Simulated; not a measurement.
Trial structure: [InI2]+ (intended: SMILES [I][In+][I]), positions of In1 and I3 exchanged.

```xyz
3

In     0.1739    -2.1384     1.6710
I     -0.1823     2.1368    -1.6757
I      0.0084     0.0016     0.0047
```
Charge +1, spin multiplicity 1.

Method: PBE/def2-TZVP with def2 ECPs, restricted.

After 17 energy evaluations the energy has fallen by 59.8 kJ/mol and it rearranges. Against the start: Newly counted as bonds: In1–I2 (5.44 → 3.33 Å). The end point (C2v): minimum.

Final geometry:
```xyz
3

In    -0.5820    -1.7417     0.8562
I     -0.8173     0.8638    -1.1961
I      1.3993     0.8779     0.3399
```

Another start of this set ends 24.12 kJ/mol lower at this level (the intended structure, SMILES [I][In+][I]; D∞h). Bonds are judged by distance (1.2 times the sum of covalent radii, 1.32 for bridging hydrogen, 1.5 where pieces are held stiffly; atoms across a flat four-ring of two O, N, S or halogen bridges, and doubly bridged s-block atoms, are not joined).
